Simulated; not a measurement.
cis-Ni(NCS)2(en)2 (C₆H₁₆N₆NiS₂), relaxed as a triplet with UKS PBE-D4/def2-SVP, starting from the GFN2-xTB geometry. Force threshold 0.03 eV/Å.

Another isomer (triplet) lies 0.51 eV lower at PBE0-D4/def2-TZVP; other spin states weren't run for this one.

Start:

Cartesian coordinates in Å:
```
C 1.8318 2.6868 0.4589
C -0.8249 0.9926 -3.0192
C 0.1220 0.7438 2.7727
C -1.3070 1.1073 2.3636
C 0.9920 -2.2543 -1.5693
C -0.5273 -2.2172 -1.7474
N 1.6218 1.7116 -0.1649
N -0.8246 1.1986 -1.8609
N 0.6554 -0.2245 1.8137
N -1.2767 1.5863 0.9869
N 1.4713 -0.8804 -1.4765
N -1.1129 -1.4521 -0.6460
Ni 0.1206 0.4393 -0.3048
S 2.1963 3.9702 1.3314
S -0.9143 0.7135 -4.5862
H 0.3024 -1.1541 2.0254
H 1.6689 -0.2518 1.8734
H 0.1335 0.3649 3.8041
H 0.7384 1.6441 2.7259
H -1.9386 0.2147 2.4085
H -1.7103 1.8529 3.0633
H -0.8431 2.5082 0.9467
H -2.2094 1.6701 0.5930
H 1.4147 -0.4279 -2.3883
H 2.4396 -0.8354 -1.1725
H 1.4459 -2.8062 -2.4044
H 1.2386 -2.7734 -0.6380
H -0.7570 -1.6993 -2.6812
H -0.9245 -3.2401 -1.8077
H -1.1681 -2.0305 0.1882
H -2.0543 -1.1579 -0.8883
```

| step | energy (eV) | largest force component (eV/Å) | SCF passes |
| --- | --- | --- | --- |
| 1 | -78083.2015 | 2.399 | 28 |
| 2 | -78083.5258 | 0.494 | 28 |
| 3 | -78083.5988 | 0.476 | 28 |
| 4 | -78083.6213 | 0.242 | 24 |
| 5 | -78083.6388 | 0.181 | 27 |
| 6 | -78083.6485 | 0.247 | 27 |
| 7 | -78083.6522 | 0.246 | 27 |
| 8 | -78083.6611 | 0.159 | 24 |
| 9 | -78083.6675 | 0.173 | 23 |
| 10 | -78083.6712 | 0.087 | 24 |
| 11 | -78083.6730 | 0.051 | 24 |
| 12 | -78083.6734 | 0.032 | 24 |
| 13 | -78083.6735 | 0.009 | 24 |

Force components are those of the run's own axes.

End:

```xyz
31

C     1.626    2.755    0.555
C    -0.638    0.862   -3.067
C     0.232    0.576    2.672
C    -1.190    0.976    2.274
C     0.864   -2.171   -1.444
C    -0.660   -2.140   -1.586
N     1.689    1.767   -0.130
N    -0.874    1.213   -1.940
N     0.830   -0.289    1.631
N    -1.137    1.592    0.946
N     1.357   -0.792   -1.502
N    -1.250   -1.246   -0.564
Ni    0.120    0.439   -0.305
S     1.427    4.037    1.539
S    -0.247    0.283   -4.538
H     0.688   -1.284    1.850
H     1.843   -0.125    1.576
H     0.234    0.102    3.678
H     0.840    1.503    2.742
H    -1.845    0.078    2.224
H    -1.616    1.643    3.058
H    -0.694    2.528    1.004
H    -2.061    1.724    0.517
H     1.271   -0.423   -2.468
H     2.342   -0.697   -1.230
H     1.291   -2.831   -2.233
H     1.152   -2.611   -0.463
H    -0.900   -1.726   -2.588
H    -1.073   -3.171   -1.545
H    -1.526   -1.774    0.275
H    -2.094   -0.796   -0.937
```

By distances, no bond broke or formed. The bond that changes most is N11–Ni13, from 2.22 to 2.12 Å (atoms count from 1).

No frequencies were taken in this run, so the end may be a saddle point.

Run time 47 s (2 threads of AMD EPYC 7R13 on a shared host and a share (18 GiB) of an NVIDIA H100 80GB HBM3), peak host memory 1 GiB.
